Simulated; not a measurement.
The neodymium ion Nd8+, 52 electrons, occupied as [Kr] 4d10 5s1 5p(1/2: 2, 3/2: 3) (not the ground configuration). All-electron calculation, Dirac Kohn-Sham, BLYP, spin-unpolarised, spherical densities, finite nucleus; Fermi nuclear charge, rms radius 4.9123 fm. Program: a radial shooting solver on a logarithmic mesh with Libxc functionals.

Spin-orbit splittings of the eigenvalues, e(l+1/2) - e(l-1/2), with zeta = 2 splitting/(2l+1) and mean radii in bohr:

2p: occ. 6; splitting (eV) 520.0; zeta (eV) 346.7; <r> j=l-1/2 0.08423; <r> j=l+1/2 0.09065
3p: occ. 6; splitting (eV) 103.8; zeta (eV) 69.17; <r> j=l-1/2 0.2557; <r> j=l+1/2 0.2681
3d: occ. 10; splitting (eV) 22.40; zeta (eV) 8.959; <r> j=l-1/2 0.2395; <r> j=l+1/2 0.2434
4p: occ. 6; splitting (eV) 23.51; zeta (eV) 15.68; <r> j=l-1/2 0.6132; <r> j=l+1/2 0.6393
4d: occ. 10; splitting (eV) 4.322; zeta (eV) 1.729; <r> j=l-1/2 0.6749; <r> j=l+1/2 0.6836
5p: occ. 5; splitting (eV) 5.152; zeta (eV) 3.435; <r> j=l-1/2 1.373; <r> j=l+1/2 1.422

Time and hardware: the run behind this took 0.32 s on one thread (processor not recorded).
